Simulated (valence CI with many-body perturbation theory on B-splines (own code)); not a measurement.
# Fr73+: calculated level list

Method: relativistic CI+MBPT: four valence electrons over a frozen Dirac-Fock core [Ne], radial functions for each j: 11 s, 11 p, 9 d, 7 f, 5 g, 2 h, 1 i, with the one-electron correlation potential Σ1, the two-electron term Σ2, the three-electron term Σ3, Breit, model QED; selected CI, second order for the rest (own B-spline code, finite nucleus).

No measured spectrum was set against this ion. As an estimate, large intervals hold to a few tenths of a per cent, small ones and those within an open d or f shell to about a per cent.

Levels 1 to 45 of 75, with energies above the lowest level, (3s^2 3p1/2^2) J=0. "Leading %" is the weight of the configuration and term that name the level; weights of strongly mixed levels are sums over their largest components and can fall short. In the jj column 3d3/2^4 stands for four electrons in 3d with j = 3/2.

| No. | Configuration | Term | J | E (eV) | Leading % | Second component | g | Leading jj |
| --- | --- | --- | --- | --- | --- | --- | --- | --- |
| 1 | 3s2 3p2 | 3P | 0 | 0.0 | 68 | 32 % 3s2 3p2 1S |  | 3s^2 3p1/2^2 (100 %) |
| 2 | 3s2 3p2 | 3P | 1 | 775.4 | 100 |  | 1.483 | 3s^2 3p1/2 3p3/2 (100 %) |
| 3 | 3s2 3p2 | 1D | 2 | 786.4 | 65 | 34 % 3s2 3p2 3P | 1.151 | 3s^2 3p1/2 3p3/2 (100 %) |
| 4 | 3s 3p3 | 3P° | 2 | 997.4 | 48 | 25 % 3s 3p3 5S° | 1.495 | 3s 3p1/2^2 3p3/2 (98 %) |
| 5 | 3s 3p3 | 3D° | 1 | 1028.2 | 24 | 24 % 3s 3p3 1P° | 1.044 | 3s 3p1/2^2 3p3/2 (77 %) |
| 6 | 3s2 3p 3d | 3F° | 2 | 1045.6 | 74 | 19 % 3s2 3p 3d 1D° | 0.749 | 3s^2 3p1/2 3d3/2 (99 %) |
| 7 | 3s2 3p 3d | 3D° | 1 | 1104.3 | 40 | 24 % 3s2 3p 3d 1P° | 0.891 | 3s^2 3p1/2 3d3/2 (77 %) |
| 8 | 3s2 3p 3d | 3P° | 2 | 1242.2 | 47 | 34 % 3s2 3p 3d 3D° | 1.275 | 3s^2 3p1/2 3d5/2 (98 %) |
| 9 | 3s2 3p 3d | 3F° | 3 | 1244.6 | 48 | 29 % 3s2 3p 3d 1F° | 1.095 | 3s^2 3p1/2 3d5/2 (100 %) |
| 10 | 3s 3p2 3d | 3D | 1 | 1273.1 | 47 | 35 % 3s 3p2 3d 5F | 0.455 | 3s 3p1/2^2 3d3/2 (100 %) |
| 11 | 3s 3p2 3d | 3D | 2 | 1282.6 | 30 | 16 % 3s 3p2 3d 5F | 1.103 | 3s 3p1/2^2 3d3/2 (99 %) |
| 12 | 3s 3p2 3d | 3D | 3 | 1464.0 | 37 | 18 % 3s 3p2 3d 5D | 1.328 | 3s 3p1/2^2 3d5/2 (99 %) |
| 13 | 3s 3p2 3d | 3F | 2 | 1481.4 | 26 | 21 % 3s 3p2 3d 1D | 1.031 | 3s 3p1/2^2 3d5/2 (99 %) |
| 14 | 3s2 3p2 | 3P | 2 | 1571.2 | 65 | 34 % 3s2 3p2 1D | 1.309 | 3s^2 3p3/2^2 (99 %) |
| 15 | 3s2 3p2 | 1S | 0 | 1596.0 | 67 | 32 % 3s2 3p2 3P |  | 3s^2 3p3/2^2 (99 %) |
| 16 | 3s 3p3 | 3D° | 2 | 1759.2 | 49 | 45 % 3s 3p3 5S° | 1.522 | 3s 3p1/2 3p3/2^2 (96 %) |
| 17 | 3s 3p3 | 3D° | 3 | 1783.2 | 95 |  | 1.305 | 3s 3p1/2 3p3/2^2 (95 %) |
| 18 | 3s 3p3 | 3P° | 0 | 1795.1 | 82 | 17 % 3s2 3p 3d 3P° |  | 3s 3p1/2 3p3/2^2 (82 %) |
| 19 | 3s 3p3 | 1D° | 2 | 1812.0 | 51 | 16 % 3s2 3p 3d 3D° | 1.088 | 3s 3p1/2 3p3/2^2 (66 %) |
| 20 | 3s 3p3 | 3P° | 1 | 1814.4 | 28 | 19 % 3s 3p3 3S° | 1.255 | 3s 3p1/2 3p3/2^2 (77 %) |
| 21 | 3s 3p3 | 3P° | 1 | 1829.8 | 31 | 29 % 3s 3p3 3S° | 1.323 | 3s 3p1/2 3p3/2^2 (98 %) |
| 22 | 3s2 3p 3d | 3F° | 3 | 1867.1 | 48 | 38 % 3s2 3p 3d 1F° | 1.066 | 3s^2 3p3/2 3d3/2 (95 %) |
| 23 | 3s2 3p 3d | 3P° | 1 | 1876.9 | 42 | 30 % 3s2 3p 3d 3D° | 1.116 | 3s^2 3p3/2 3d3/2 (77 %) |
| 24 | 3s2 3p 3d | 3D° | 2 | 1877.7 | 35 | 25 % 3s 3p3 1D° | 1.051 | 3s^2 3p3/2 3d3/2 (63 %) |
| 25 | 3s2 3p 3d | 3P° | 0 | 1877.8 | 82 | 17 % 3s 3p3 3P° |  | 3s^2 3p3/2 3d3/2 (82 %) |
| 26 | 3s2 3p 3d | 3F° | 4 | 2009.6 | 99 |  | 1.232 | 3s^2 3p3/2 3d5/2 (99 %) |
| 27 | 3s 3p2 3d | 5F | 2 | 2013.7 | 32 | 14 % 3s 3p2 3d 3P | 1.121 | 3s 3p1/2 3p3/2 3d3/2 (81 %) |
| 28 | 3s 3p2 3d | 5D | 0 | 2020.4 | 76 | 14 % 3s 3p2 3d 3P |  | 3s 3p1/2 3p3/2 3d3/2 (96 %) |
| 29 | 3s2 3p 3d | 1D° | 2 | 2022.7 | 43 | 43 % 3s2 3p 3d 3P° | 1.210 | 3s^2 3p3/2 3d5/2 (98 %) |
| 30 | 3s 3p2 3d | 5D | 1 | 2023.3 | 49 | 23 % 3s 3p2 3d 5F | 1.105 | 3s 3p1/2 3p3/2 3d3/2 (100 %) |
| 31 | 3s 3p2 3d | 5F | 3 | 2030.4 | 41 | 35 % 3s 3p2 3d 3F | 1.113 | 3s 3p1/2 3p3/2 3d3/2 (99 %) |
| 32 | 3p4 | 3P | 2 | 2043.6 | 35 | 18 % 3p4 1D | 1.219 | 3p1/2^2 3p3/2^2 (53 %) |
| 33 | 3s2 3p 3d | 3D° | 3 | 2047.6 | 65 | 32 % 3s2 3p 3d 1F° | 1.205 | 3s^2 3p3/2 3d5/2 (97 %) |
| 34 | 3s 3p2 3d | 3G | 4 | 2052.0 | 32 | 20 % 3s 3p2 3d 1G | 1.135 | 3s 3p1/2 3p3/2 3d3/2 (98 %) |
| 35 | 3s2 3p 3d | 1P° | 1 | 2061.1 | 62 | 26 % 3s2 3p 3d 3P° | 1.069 | 3s^2 3p3/2 3d5/2 (98 %) |
| 36 | 3p4 | 1S | 0 | 2061.9 | 43 | 23 % 3p4 3P |  | 3p1/2^2 3p3/2^2 (66 %) |
| 37 | 3s 3p2 3d | 3F | 2 | 2068.3 | 53 | 9 % 3s 3p2 3d 3P | 0.906 | 3s 3p1/2 3p3/2 3d3/2 (86 %) |
| 38 | 3s 3p2 3d | 3D | 3 | 2078.2 | 32 | 18 % 3s 3p2 3d 1F | 1.201 | 3s 3p1/2 3p3/2 3d3/2 (98 %) |
| 39 | 3s 3p2 3d | 3P | 1 | 2083.8 | 29 | 25 % 3s 3p2 3d 5P | 1.599 | 3s 3p1/2 3p3/2 3d3/2 (99 %) |
| 40 | 3s 3p2 3d | 3G | 3 | 2088.2 | 39 | 20 % 3s 3p2 3d 3F | 0.976 | 3s 3p1/2 3p3/2 3d3/2 (99 %) |
| 41 | 3s 3p2 3d | 3D | 2 | 2089.4 | 25 | 17 % 3s 3p2 3d 5P | 1.318 | 3s 3p1/2 3p3/2 3d3/2 (83 %) |
| 42 | 3s 3p2 3d | 3D | 1 | 2089.7 | 47 | 14 % 3s 3p2 3d 1P | 0.831 | 3s 3p1/2 3p3/2 3d3/2 (99 %) |
| 43 | 3s 3p2 3d | 3F | 2 | 2121.5 | 22 | 16 % 3s2 3d2 3F | 0.965 | 3s 3p1/2 3p3/2 3d3/2 (65 %) |
| 44 | 3s 3p2 3d | 3D | 1 | 2123.6 | 40 | 25 % 3s 3p2 3d 1P | 0.980 | 3s 3p1/2 3p3/2 3d3/2 (98 %) |
| 45 | 3s 3p2 3d | 3P | 0 | 2128.1 | 41 | 20 % 3s2 3d2 3P |  | 3s 3p1/2 3p3/2 3d3/2 (46 %) |

The ionisation energy to 3s2 3p 2P°_1/2 of the next ion comes out as 9895.7 eV (NIST: 9890 ± 90 eV (theoretical)). All 75 levels together are meant to be complete up to 2374.2 eV.

Timing: the calculation behind this took 3.2 min of wall time on one thread of Arm Neoverse V2. The host was shared, so the time is rough.
